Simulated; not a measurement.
Species: Cn. Configuration: [Rn] 5f12 6d10 7s2 7p2 (a chosen configuration; the ground configuration is not known). Method: scalar-relativistic Kohn-Sham, BLYP, spin-polarised, spherical densities, point nucleus; open shells are filled with parallel spins first (spin-orbit coupling, left out, can overturn this in heavy ions); computed with a radial shooting solver on a logarithmic mesh with Libxc functionals.

Radial electron density D(r) = 4 pi r^2 rho(r):

r (bohr),D(r) (e/bohr),spin D(r)
0.0008552,61.95,-0.0000890
0.001012,72.39,-0.000100
0.001187,83.44,-0.000111
0.001393,95.48,-0.000119
0.001648,109.0,-0.000123
0.001934,122.3,-0.000120
0.002269,135.8,-0.000105
0.002685,149.2,-0.0000701
0.00315,160.6,-0.00000767
0.003697,169.8,0.0000962
0.004373,176.1,0.000269
0.005132,178.1,0.000520
0.006023,176.0,0.000885
0.007124,169.6,0.00143
0.008361,161.1,0.00213
0.009811,152.6,0.00305
0.01161,147.3,0.00422
0.01362,149.2,0.00547
0.01598,160.2,0.00669
0.01891,181.0,0.00764
0.02219,205.3,0.00786
0.02604,226.2,0.00713
0.0308,235.3,0.00553
0.03614,227.5,0.00457
0.04242,207.9,0.00746
0.05018,189.0,0.0214
0.05888,187.3,0.0551
0.0691,205.2,0.123
0.08174,228.8,0.248
0.09592,232.1,0.436
0.1126,207.3,0.695
0.1332,171.5,1.00
0.1563,158.6,1.22
0.1834,171.7,1.20
0.2169,182.1,0.833
0.2546,160.2,0.289
0.2987,116.0,-0.0130
0.3534,81.11,0.404
0.4147,73.59,1.54
0.4866,75.41,2.85
0.5757,67.86,3.65
0.6756,52.15,3.54
0.7928,37.80,2.76
0.9378,28.42,1.69
1.101,22.60,0.796
1.291,17.43,0.237
1.528,12.33,0.0602
1.793,8.293,0.187
2.104,5.278,0.431
2.489,3.126,0.639
2.921,1.841,0.701
3.427,1.073,0.630
4.054,0.6018,0.468
4.758,0.3309,0.297
5.583,0.1649,0.158
6.605,0.06782,0.0670
7.751,0.02407,0.0240
9.096,0.006860,0.00686
10.76,0.001397,0.00140
12.63,0.0002269,0.000227

D(r) has 5 maxima, at r = 0.00513, 0.0308, 0.0907, 0.213, 0.479 bohr, and minima at 0.0122, 0.0552, 0.154, 0.408 bohr, inside which lie 1.78, 10.51, 30.16, 63.03 electrons.

Timing: the calculation behind this took 0.56 s (wall time) on one thread (processor not recorded).
